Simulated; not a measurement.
Numerical settings for the nobelium ion No3+, [Rn] 5f13. Method: scalar-relativistic Kohn-Sham, PBEsol, spin-polarised, spherical densities, point nucleus; open shells are filled with parallel spins first (spin-orbit coupling, left out, can overturn this in heavy ions); computed with a radial shooting solver on a logarithmic mesh with Libxc functionals. The defaults (mesh step 0.008 in ln r, mesh end at 40 bohr or more with all orbitals vanishing there, Anderson mixing 0.5 over 9 steps, residual threshold near 1e-9 with the energy settled to 1e-9 hartree or 1e-11 of itself, here a cap of 75 iterations) give E = -36582.292 hartree and 5f at -36.402 eV in 16 iterations. Run on one thread of a shared host, so times are rough (Arm Neoverse N1): 0.52 s of CPU time, 0.52 s wall, 16 iterations on 2546 mesh points. Changes against that run (0 stands for a change within the tolerance of the run):

setting                     iterations  converged  E (mhartree)  e(5f) (meV)  CPU (s)
mesh step in ln r 0.003             16        yes             0            0      1.3
mesh step in ln r 0.2                4         no      diverged            -     0.02
mesh step in ln r 0.05              16        yes        +0.707       -0.107     0.12
mesh end (bohr) 8                   16        yes             0      +0.0102      0.5
mesh end (bohr) 12                  16        yes             0            0      0.5
residual threshold 1e-16            75         no             0            0      1.1
residual threshold 0.1              11        yes             0        +3.28      0.4
mixing 0.2                          19        yes             0            0     0.61
linear mixing, mixing 0.05          75         no         -90.1         -386      2.4
linear mixing, mixing 0.5           30        yes             0            0     0.81
mixing history 20                   22        yes             0            0     0.66
iteration cap 8                      8         no       +0.0577        -52.1     0.29

No run marked as converged misses the energy by more than 1 mhartree. A mesh that ends early acts as a hard wall.
